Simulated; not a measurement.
Se, 34 electrons, occupied as [Ar] 3d10 4s2 4p4. Calculated with a radial shooting solver on a logarithmic mesh with Libxc functionals: Dirac Kohn-Sham, PBE, spin-unpolarised, spherical densities, point nucleus; open shells are shared between the two j in proportion to 2j + 1.

Radial electron density D(r) = 4 pi r^2 rho(r):

| r (bohr) | D(r) (e/bohr) |
|---|---|
| 0.002228 | 1.740 |
| 0.002553 | 2.215 |
| 0.002924 | 2.810 |
| 0.00335 | 3.553 |
| 0.003838 | 4.472 |
| 0.004398 | 5.603 |
| 0.005038 | 6.982 |
| 0.005772 | 8.644 |
| 0.006666 | 10.75 |
| 0.007638 | 13.10 |
| 0.00875 | 15.81 |
| 0.01002 | 18.87 |
| 0.01149 | 22.25 |
| 0.01316 | 25.87 |
| 0.01508 | 29.59 |
| 0.01727 | 33.24 |
| 0.01979 | 36.59 |
| 0.02267 | 39.37 |
| 0.02597 | 41.31 |
| 0.02976 | 42.20 |
| 0.03409 | 41.94 |
| 0.03906 | 40.64 |
| 0.04475 | 38.61 |
| 0.05127 | 36.43 |
| 0.05874 | 34.82 |
| 0.06729 | 34.50 |
| 0.0771 | 35.92 |
| 0.08833 | 39.06 |
| 0.1012 | 43.24 |
| 0.1169 | 47.41 |
| 0.1339 | 49.53 |
| 0.1534 | 48.70 |
| 0.1758 | 44.69 |
| 0.2014 | 38.48 |
| 0.2307 | 32.05 |
| 0.2643 | 27.54 |
| 0.3028 | 26.26 |
| 0.3469 | 27.97 |
| 0.3975 | 30.95 |
| 0.4554 | 32.87 |
| 0.5217 | 32.04 |
| 0.5977 | 28.17 |
| 0.6848 | 22.30 |
| 0.7845 | 16.05 |
| 0.8988 | 10.80 |
| 1.03 | 7.233 |
| 1.18 | 5.258 |
| 1.352 | 4.358 |
| 1.549 | 3.932 |
| 1.774 | 3.544 |
| 2.049 | 2.974 |
| 2.347 | 2.307 |
| 2.689 | 1.626 |
| 3.081 | 1.038 |
| 3.53 | 0.5996 |
| 4.044 | 0.3129 |
| 4.634 | 0.1466 |
| 5.309 | 0.06080 |
| 6.082 | 0.02182 |
| 6.968 | 0.006605 |
| 7.983 | 0.001646 |

D(r) has 3 maxima, at r = 0.0310, 0.138, 0.470 bohr, and minima at 0.0647, 0.298 bohr, inside which lie 2.09, 11.01 electrons.

Cost: the calculation behind this took 0.12 s of wall time on one thread (processor not recorded).
